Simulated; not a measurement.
Question: Name a neutral molecule of C, F, N, Ti and H with LUMO energy (ωB97M-V/def2-TZVPP) between 0.55 and 0.85 eV and HOMO energy (B3LYP/def2-TZVPP) between -7.10 and -6.80 eV (PBE0-D4/def2-TZVP geometry).

Answer: `C[NH][Ti]([F])([F])[NH]C` (0.78 eV, -6.85 eV). Other molecules can fit too; these were computed, each in one conformer that needn't be the lowest.

B3LYP here is the variant with VWN-RPA as its local correlation; programs differ in this.

Wall-clock time of a run on this molecule: PBE0-D4/def2-TZVP vibrational analysis, 1.9 min. It ran on one NVIDIA H100 GPU, with 2 threads (processor not recorded). Shared GPU; development build.
